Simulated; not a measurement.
Consider the formal loss of a carbene: `CC[CH2][Zn][CH3]` → `C[CH2][Zn][CH3]` + `[CH2]` (triplet).

Program: an electronic-structure code. Geometries: PBE0-D4/def2-TZVP. ΔE: electronic, gas phase. CCSD(T)/CBS adds triple-zeta CCSD(T) − MP2 to the extrapolated MP2 energy (def2 sets, frozen cores). This one scheme is used for every species. DFT in def2-TZVPP. B3LYP here is the variant with VWN-RPA as its local correlation; programs differ in this. Triplets are unrestricted, without spin–orbit coupling. Scalar relativity is left out up to krypton. One conformer a species, not always the lowest.

Q: Is it downhill or uphill in electronic energy at CCSD(T)/CBS, and by how much? (Estimate.)

A: The calculation gave: Uphill: ΔE = +4.55 eV.

Q: What do these levels give: B97M-V, PBE0-D4, r2SCANh-D4, BLYP, B3LYP, r2SCANh, CAM-B3LYP, HF/def2-SVP, HF/def2-TZVPP, CCSD/def2-TZVPP, MP2/def2-QZVPP, HF/CBS(def2)? (Best estimate.)

A: Computed: B97M-V 4.55, PBE0-D4 4.51, r2SCANh-D4 4.29, BLYP 4.28, B3LYP 4.33, r2SCANh 4.27, CAM-B3LYP 4.44, HF/def2-SVP 3.08, HF/def2-TZVPP 3.00, CCSD/def2-TZVPP 4.32, MP2/def2-QZVPP 4.64, HF/CBS(def2) 3.00 eV.

Largest T1 diagnostic among the species: 0.013.

The D4 term adds +0.12 eV with B3LYP and +0.07 eV with PBE0; it sums over pairs of atoms, weighted by their polarisabilities, and B3LYP, whose exchange is more repulsive, gets the larger term. At CCSD(T), def2-SVP lies −0.16 eV from the extrapolated value and def2-TZVPP −0.11 eV. Leaving LDA and LC-ωPBE aside and taking each functional with its dispersion term where it has one, the values, not all of them listed here, spread over 0.38 eV, from r2SCAN0-D4 to ωB97X-V. LDA lies +0.79 eV from PBE without D4.

Wall-clock times of runs on species here (3 to 15 atoms): CCSD(T)/def2-SVP single point, 0.46 s on 2 threads; PBE0-D4/def2-TZVP vibrational analysis (3 runs), 1.9 s to 2.1 min each on 2 threads, plus one NVIDIA H100 GPU for 2 of the runs. The processor was AMD EPYC 7R13. The hosts and some GPUs were shared, and the program was a development build.
